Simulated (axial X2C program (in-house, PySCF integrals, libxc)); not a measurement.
Estimating the spin–orbit splitting of the π levels of AtF

Computed with an axial X2C code built on PySCF integrals. Spin-free means the one-electron spin-free X2C Hamiltonian; two-component (2c) means X2C with spin–orbit coupling and atomic mean-field two-electron Coulomb and Gaunt terms, so the difference of the two also holds small scalar two-electron terms. Basis: At dyall-cv3z [12s14p10d5f1g], F dyall-av3z [7s6p3d2f] (cores contracted in-house); Gaussian nuclei, density fitting, unrestricted open shells. Masses: At 209.987 u, F 18.998 u.

Hartree–Fock at 2.055 Å, closed shell. Valence p splittings ε(p3/2) − ε(p1/2) of spherical Dirac–Hartree–Fock atoms with fractionally filled p shells: At 6p 3.442 eV, F 2p 0.072 eV.

| filled π level (eV), spin-free | At p share | F p share |
| --- | --- | --- |
| -17.08 | 0.03 | 0.95 |
| -10.56 | 0.92 | 0.05 |

Task: In first order a p shell splits by 3ζ/2 and a π orbital by ζ. Estimate the splitting of each π level from the shares.

Result: level -17.08 eV: (2/3) × (0.03 × 3.442 + 0.95 × 0.072) = 0.12 eV; level -10.56 eV: (2/3) × (0.92 × 3.442 + 0.05 × 0.072) = 2.12 eV.

The two-component Hartree–Fock calculation gives:

| ε(ω = 1/2) (eV) | σ share of it | ε(ω = 3/2) (eV) | splitting (eV) | estimate (eV) |
| --- | --- | --- | --- | --- |
| -16.969 | 0.42 | -16.412 | 0.56 | 0.12 |
| -12.138 | 0.15 | -9.498 | 2.64 | 2.12 |

The estimate leaves out the mixing of π1/2 with σ1/2 levels, which pushes the ω = 1/2 spinor up or down, the d and f parts of the orbital, small shares of the strongly split outer-core p shell of a metal, the Gaunt term (absent from the atomic values), and the change of the atomic p orbitals with charge; Löwdin shares depend on the basis.

Run times: 3 timed runs behind this (inputs of 2 atoms) took 3.1 to 36 s of wall time each, on 2 threads of Arm Neoverse N1. The hosts were shared with other jobs, which can slow a run.
